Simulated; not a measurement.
Consider the formal exchange of groups at a Te–C bond: `CC(=O)[Te][SiH3]` + `[CH3][AlH][I]` → `[CH3][AlH][Te][SiH3]` + `CC(=O)I`.

Calculated with an electronic-structure code (gas phase, PBE0-D4/def2-TZVP geometries, no zero-point term in ΔE). CCSD(T)/CBS is the MP2 limit (def2-TZVPP, def2-QZVPP) plus CCSD(T) − MP2 in def2-TZVPP, frozen cores. Functionals use def2-TZVPP. Elements past krypton have def2 core potentials. For I, Te outer-core shells are correlated without core-valence functions, which leaves a few kJ/mol of doubt a bond. Each species was taken in one conformer, which may not be the lowest.

`CC(=O)[Te][SiH3]`:

Cartesian coordinates in Å:
```
C -0.576 -1.157 -0.799
C 0.293 -1.667 0.308
O 0.508 -2.815 0.535
Te 1.237 -0.173 1.600
Si 0.349 1.898 0.537
H -1.390 -0.559 -0.382
H -0.981 -2.000 -1.362
H 0.008 -0.511 -1.458
H 0.910 3.030 1.317
H -1.136 1.944 0.587
H 0.776 2.009 -0.882
```

`[CH3][AlH][I]`:

Cartesian coordinates in Å:
```
C 0.056 -0.443 -0.863
Al -0.083 0.636 0.744
I 0.078 -0.456 2.968
H -0.847 -0.334 -1.473
H 0.198 -1.503 -0.647
H 0.894 -0.101 -1.479
H -0.296 2.201 0.750
```

`[CH3][AlH][Te][SiH3]`:

Z-matrix (Å, degrees):
```
C
Al 1 1.948
H 1 1.095 2 109.8
H 1 1.095 2 109.9 3 117.0
H 1 1.091 2 114.3 3 -121.3
Te 2 2.532 1 122.7 3 117.6
H 2 1.585 1 122.5 3 -62.3
Si 6 2.494 2 93.5 1 0.2
H 8 1.484 6 107.1 2 179.7
H 8 1.485 6 111.2 2 60.4
H 8 1.485 6 111.2 2 -61.0
```

`CC(=O)I`:

Cartesian coordinates in Å:
```
C -0.351 -0.451 -0.446
C 0.235 0.278 0.716
O 0.103 0.041 1.860
I 1.471 1.981 0.077
H -0.952 -1.285 -0.084
H -0.959 0.240 -1.032
H 0.455 -0.804 -1.091
```

```json
{"level": "PBE-D4", "ΔE (eV)": "0.25"}
{"level": "PBE0-D4", "ΔE (eV)": "0.27"}
{"level": "ωB97X-V", "ΔE (eV)": "0.32"}
{"level": "B2PLYP", "ΔE (eV)": "0.29"}
```

(1) What does CCSD(T)/CBS give? (An estimate is asked.)

Largest T1 diagnostic among the species: 0.015.

Results:

(1) Computed: +0.31 eV. The listed levels differ from it by -0.06, -0.04, 0.01, -0.02 eV.

In def2-TZVPP, CCSD(T) changes the Hartree–Fock value by −0.08 eV (the triples alone add −0.02 eV) and MP2 changes it by −0.12 eV.

CCSD(T)/CBS has its own doubt, a few kJ/mol and more with outer-core shells, so smaller differences from it don't rank the levels.

Wall times of runs on species here (7 to 11 atoms): PBE-D4/def2-TZVPP single point (4 runs), 1.6 to 3.3 s each; PBE0-D4/def2-TZVPP single point (4 runs), 1.7 to 5.5 s each; wB97X-V/def2-TZVPP single point (4 runs), 4.6 to 12 s each; PBE0-D4/def2-TZVP relaxation (4 runs), 13 to 54 s each; PBE0-D4/def2-TZVP vibrational analysis (2 runs), 61 to 68 s each; CCSD(T)/def2-TZVPP single point (4 runs), 41 s to 5.8 min each. They ran on 2 to 4 threads of Arm Neoverse V1 or Arm Neoverse V2 (where recorded). Some hosts were shared, so the times are rough. The program was a development build.
